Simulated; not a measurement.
Species: Db. Configuration: [Rn] 5f14 6d3 7s2.

All-electron calculation, Dirac Kohn-Sham, PBEsol, spin-unpolarised, spherical densities, point nucleus; open shells fill j = l - 1/2 first. Program: a radial shooting solver on a logarithmic mesh with Libxc functionals.

Energy parts (eV):
total: -1082574.46
kinetic: 1466294.56
electron-nucleus: -2926457.82
Hartree: 394168.09
exchange-correlation: -16579.28

Orbitals (lengths in bohr, moments of r in powers of bohr; r(90%) holds 90 % of the orbital's charge):
| orbital | occ. | eigenvalue (eV) | <r^2> | r(90%) | <r^4> |
|---|---|---|---|---|---|
| 1s1/2 | 2 | -161763.7 | 0.0001743 | 0.0208 | 9.209e-08 |
| 2s1/2 | 2 | -31870.84 | 0.002511 | 0.0727 | 0.00001158 |
| 2p1/2 | 2 | -30825.40 | 0.001672 | 0.0621 | 6.333e-06 |
| 2p3/2 | 4 | -23235.82 | 0.002826 | 0.0784 | 0.00001577 |
| 3s1/2 | 2 | -8369.167 | 0.01644 | 0.177 | 0.0004142 |
| 3p1/2 | 2 | -7901.050 | 0.01456 | 0.169 | 0.0003429 |
| 3p3/2 | 4 | -6092.509 | 0.02057 | 0.199 | 0.0006630 |
| 3d3/2 | 4 | -5405.349 | 0.01517 | 0.177 | 0.0004051 |
| 3d5/2 | 6 | -5073.628 | 0.01672 | 0.185 | 0.0004825 |
| 4s1/2 | 2 | -2293.202 | 0.07446 | 0.368 | 0.007933 |
| 4p1/2 | 2 | -2075.940 | 0.07314 | 0.367 | 0.007833 |
| 4p3/2 | 4 | -1574.236 | 0.09810 | 0.424 | 0.01393 |
| 4d3/2 | 4 | -1246.951 | 0.09438 | 0.423 | 0.01358 |
| 4d5/2 | 6 | -1161.105 | 0.1017 | 0.438 | 0.01570 |
| 4f5/2 | 6 | -729.9270 | 0.08964 | 0.425 | 0.01375 |
| 4f7/2 | 8 | -705.4094 | 0.09295 | 0.433 | 0.01472 |
| 5s1/2 | 2 | -549.0210 | 0.2968 | 0.726 | 0.1228 |
| 5p1/2 | 2 | -457.1747 | 0.3136 | 0.750 | 0.1392 |
| 5p3/2 | 4 | -321.2601 | 0.4207 | 0.869 | 0.2511 |
| 5d3/2 | 4 | -190.8339 | 0.4945 | 0.956 | 0.3641 |
| 5d5/2 | 6 | -171.1153 | 0.5364 | 0.996 | 0.4296 |
| 5f5/2 | 6 | -23.9719 | 0.9476 | 1.39 | 1.742 |
| 5f7/2 | 8 | -20.6444 | 1.010 | 1.43 | 2.022 |
| 6s1/2 | 2 | -82.9053 | 1.380 | 1.58 | 2.730 |
| 6p1/2 | 2 | -54.0037 | 1.678 | 1.76 | 4.182 |
| 6p3/2 | 4 | -31.3465 | 2.527 | 2.17 | 9.748 |
| 6d3/2 | 3 | -3.2235 | 7.370 | 3.95 | 115.6 |
| 6d5/2 | 0 | -2.1503 | 9.378 | 4.49 | 198.0 |
| 7s1/2 | 2 | -6.1785 | 11.24 | 4.64 | 201.0 |
| 7p1/2 | 0 | -1.9783 | 21.38 | 6.57 | 817.9 |
| 7p3/2 | 0 | -0.8339 | 39.20 | 8.97 | 2900 |

The highest occupied level is 6d3/2 at -3.223 eV. For comparison, the ionisation energy in NIST's Atomic Spectra Database is 6.8 eV (theoretical). In exact Kohn-Sham theory the highest level is minus the ionisation energy, but local and semilocal functionals leave it too shallow, through self-interaction and a potential that decays too fast; potentials with the right tail come closer. Summed over all electrons, <r^2> = 85.96 bohr^2, which gives a Langevin (diamagnetic) susceptibility term of -68.1 x 10^-6 cm^3/mol. The density falls to 0.001 e/bohr^3 at r = 4.87 bohr.

Beside tabulated values, note that spin-unpolarised runs miss the spin-polarisation part of the exchange energy of open shells.

Run time: the run behind this needed 0.22 s of wall time on one thread (processor not recorded).
